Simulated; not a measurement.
Gas-phase electronic energies from the program, PBE0-D4/def2-TZVP geometries. CCSD(T)/CBS is the MP2 limit (def2-TZVPP, def2-QZVPP) plus CCSD(T) − MP2 in def2-TZVPP, frozen cores. This one scheme is used for every species. Functionals use def2-TZVPP. For V outer-core shells are correlated without core-valence functions, which leaves a few kJ/mol of doubt a bond. Scalar relativity is left out up to krypton. Each species was taken in one conformer, which may not be the lowest.

`[CH3][V](=[O])([OH])[F]` + H₂O → `[O]=[V]([OH])([OH])[F]` + CH₄  (formal hydrolysis of a V–C bond)

`[CH3][V](=[O])([OH])[F]`:

Cartesian coordinates in Å:
```
C 0.926 0.140 0.796
V -0.681 0.325 -0.382
O -1.743 0.985 0.537
O -1.188 -1.314 -0.766
F -0.201 1.315 -1.722
H 0.667 -0.434 1.686
H 1.233 1.151 1.077
H 1.716 -0.357 0.227
H -0.729 -1.811 -1.452
```

H₂O:

Z-matrix (Å, degrees):
```
O
H 1 0.960
H 1 0.960 2 105.1
```

`[O]=[V]([OH])([OH])[F]`:

Cartesian coordinates in Å:
```
O 0.359 0.451 -1.495
V -0.061 0.328 -0.006
O 1.296 -0.276 0.923
O -1.404 -0.790 0.120
F -0.533 1.887 0.585
H 2.161 -0.422 0.530
H -1.820 -1.179 -0.655
```

CH₄:

```xyz
5

C     0.000    0.000    0.000
H    -0.016   -1.089    0.035
H    -1.021    0.377   -0.061
H     0.560    0.327   -0.875
H     0.476    0.385    0.901
```

Problem. Is it downhill or uphill in electronic energy at CCSD(T)/CBS, and by how much? (Estimate.)

Solution. The program gave: Downhill: ΔE = -126.2 kJ/mol.

Problem. What do these levels give: revPBE-D4, PBE0-D4, BHLYP, CCSD(T)/def2-SVP, SCS-MP2/def2-TZVPP, MP2/def2-QZVPP? (Estimate.)

Solution. The program gave: revPBE-D4 -146.1, PBE0-D4 -135.6, BHLYP -134.2, CCSD(T)/def2-SVP -154.5, SCS-MP2/def2-TZVPP -140.0, MP2/def2-QZVPP -142.7 kJ/mol.

Largest T1 diagnostic among the species: 0.032, so the coupled-cluster value is less sure than usual.

From BLYP to BHLYP (50 % exact exchange), in def2-TZVPP and without D4, ΔE moves by +18.9 kJ/mol. In def2-TZVPP, CCSD(T) changes the Hartree–Fock value by −7.8 kJ/mol (the triples alone add −10.1 kJ/mol) and MP2 changes it by −22.0 kJ/mol.

Wall times of runs on species here (3 to 9 atoms): revPBE-D4/def2-TZVPP single point (4 runs), 0.2 to 3.7 s each on 2 to 4 threads; PBE0-D4/def2-TZVPP single point (4 runs), 0.2 to 4.8 s each on 2 to 4 threads; CCSD(T)/def2-QZVPP single point (2 runs), 1.4 to 4.8 s each on 2 threads; PBE0-D4/def2-TZVP relaxation (4 runs), 0.8 to 47 s each on 2 to 4 threads; MP2/def2-QZVPP single point (2 runs), 16 to 34 s each on 4 threads; CCSD(T)/def2-TZVPP single point (4 runs), 0.3 s to 4.7 min each on 2 to 4 threads. The processor wasn't recorded. The program was a development build.
